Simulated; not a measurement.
cis-Ag(acnacMe)2 (C12H20AgN2O2), relaxed as a doublet with UKS PBE-D4/def2-SVP, starting from the GFN2-xTB geometry. Force threshold 0.03 eV/Å.

In the def2 sets Ag takes a core potential; there is no spin–orbit coupling. Another isomer (doublet) lies 0.50 eV lower at PBE0-D4/def2-TZVP; other spin states weren't run for this one.

Start:

Cartesian coordinates in Å:
```
Ag -0.039 0.207 -0.056
C 1.006 2.596 1.683
C 1.099 4.105 1.821
C 1.576 1.817 2.675
C 1.609 0.413 2.748
C 2.330 -0.122 3.972
C 1.182 -1.828 2.050
C -1.570 0.939 -2.691
C -2.071 2.058 -3.585
C -1.806 -0.366 -3.089
C -1.431 -1.546 -2.422
C -1.861 -2.816 -3.134
C -0.442 -2.872 -0.704
N 1.078 -0.391 1.862
N -0.773 -1.585 -1.292
O 0.407 2.181 0.653
O -0.972 1.307 -1.643
H 1.604 4.508 0.945
H 1.633 4.398 2.718
H 0.094 4.520 1.840
H 2.052 2.348 3.484
H 3.187 -0.729 3.679
H 2.692 0.699 4.581
H 1.662 -0.727 4.583
H 1.726 -2.264 1.211
H 1.696 -2.116 2.966
H 0.182 -2.261 2.079
H -2.758 2.682 -3.017
H -2.570 1.677 -4.470
H -1.228 2.680 -3.878
H -2.340 -0.491 -4.018
H -2.522 -3.408 -2.503
H -2.397 -2.570 -4.045
H -0.996 -3.420 -3.404
H -0.894 -2.943 0.287
H -0.785 -3.724 -1.289
H 0.641 -2.953 -0.598
```

| step | energy (eV) | largest force component (eV/Å) | SCF passes |
| --- | --- | --- | --- |
| 1 | -23805.2756 | 1.140 | 29 |
| 2 | -23805.5531 | 0.492 | 29 |
| 3 | -23805.5729 | 0.128 | 24 |
| 4 | -23805.5864 | 0.077 | 24 |
| 5 | -23805.5869 | 0.048 | 18 |
| 6 | -23805.5870 | 0.015 | 17 |

Force components are those of the run's own axes.

End:

```tsv
atom	x (Å)	y (Å)	z (Å)
Ag1	-0.034	0.188	-0.051
C2	0.975	2.619	1.619
C3	1.068	4.129	1.757
C4	1.546	1.807	2.612
C5	1.571	0.385	2.682
C6	2.291	-0.160	3.913
C7	1.148	-1.882	2.004
C8	-1.549	0.999	-2.653
C9	-2.057	2.120	-3.543
C10	-1.775	-0.333	-3.036
C11	-1.389	-1.523	-2.357
C12	-1.814	-2.805	-3.070
C13	-0.402	-2.882	-0.637
N14	1.039	-0.451	1.794
N15	-0.722	-1.588	-1.208
O16	0.360	2.223	0.573
O17	-0.943	1.396	-1.601
H18	1.576	4.548	0.864
H19	1.611	4.442	2.668
H20	0.046	4.560	1.772
H21	2.036	2.335	3.440
H22	3.158	-0.794	3.633
H23	2.667	0.670	4.536
H24	1.619	-0.779	4.542
H25	1.694	-2.363	1.166
H26	1.675	-2.157	2.937
H27	0.143	-2.351	2.047
H28	-2.750	2.763	-2.963
H29	-2.574	1.747	-4.447
H30	-1.205	2.762	-3.846
H31	-2.319	-0.475	-3.978
H32	-2.485	-3.423	-2.438
H33	-2.355	-2.566	-4.002
H34	-0.940	-3.435	-3.338
H35	-0.853	-2.991	0.371
H36	-0.755	-3.737	-1.245
H37	0.695	-2.999	-0.516
```

By distances, no bond broke or formed. The bond that changes most is Ag1–N14, from 2.30 to 2.23 Å (atoms count from 1).

No frequencies were taken in this run, so the end may be a saddle point.

Hardware: 2 threads of AMD EPYC 7R13 on a shared host and a share (18 GiB) of an NVIDIA H100 80GB HBM3. Wall time 70 s, peak host memory 1 GiB.
